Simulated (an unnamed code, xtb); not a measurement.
GFN2-xTB against B3LYP (VWN5)-D3(BJ) for C5H5 (SMILES [CH]1C=CC=C1), multiplicity 2. Each level is taken at its own relaxed geometries (xtb for GFN2-xTB; the unnamed code for the rest; where no basis is named, def2-TZVP; DFT functionals carry a dispersion term only where D3 is named).

The structure compared is the planar, Jahn–Teller-distorted cyclopentadienyl ring, whose pattern of long and short bonds moves round the ring (pseudorotation) at almost no cost in energy. GFN2-xTB ends at a C2v minimum. B3LYP (VWN5)-D3(BJ) ends at a Cs point (<S²> = 0.768) that keeps one in-plane imaginary mode of 52i cm⁻¹, so it is not a confirmed minimum. The two lie at different points of the pseudorotation, so differences in single C–C bonds reflect this as well as the level. Its geometry at B3LYP (VWN5)-D3(BJ):

```xyz
10

C      1.2066     0.0505     0.0000
C      0.4085     1.1481     0.0000
C     -0.9707     0.6856     0.0000
C     -0.9797    -0.7243     0.0000
C      0.3379    -1.1407     0.0000
H      2.2856     0.0287     0.0000
H      0.7193     2.1809     0.0000
H     -1.8421     1.3253     0.0000
H     -1.8546    -1.3542     0.0000
H      0.6893    -2.1623     0.0000
```
Charge 0, spin multiplicity 2.

```json
[
 {"quantity": "longest C–C bond (Å)", "GFN2-xTB": "1.459", "B3LYP (VWN5)-D3(BJ)": "1.474", "GFN2-xTB − B3LYP (VWN5)-D3(BJ)": "-0.015"},
 {"quantity": "mean C–H bond (Å)", "GFN2-xTB": "1.074", "B3LYP (VWN5)-D3(BJ)": "1.079", "GFN2-xTB − B3LYP (VWN5)-D3(BJ)": "-0.005"}
]
```

The ab initio and DFT runs are unrestricted. Only some starts were tried; other isomers or loose complexes may lie lower. 

B3LYP (VWN5)-D3(BJ) is itself an approximate functional, so these are differences between two approximations. Differences are taken before rounding.
Like structures have the same bonds, angles within 12° and torsions within 30°; open shells and d-metal species must also agree within 0.045 Å and 12 % in the top mode, and such a diatomic may not be both longer by over 0.015 Å and stiffer by over 3 % at one level, to screen out the grossest mismatches of electronic state.
GFN2-xTB: This xTB method has no spin polarisation; the multiplicity only sets the occupations.
Bonds are judged by distance (1.2 times the sum of covalent radii, 1.32 for bridging hydrogen, 1.5 where pieces are held stiffly; atoms across a flat four-ring of two O, N, S or halogen bridges, and doubly bridged s-block atoms, are not joined).
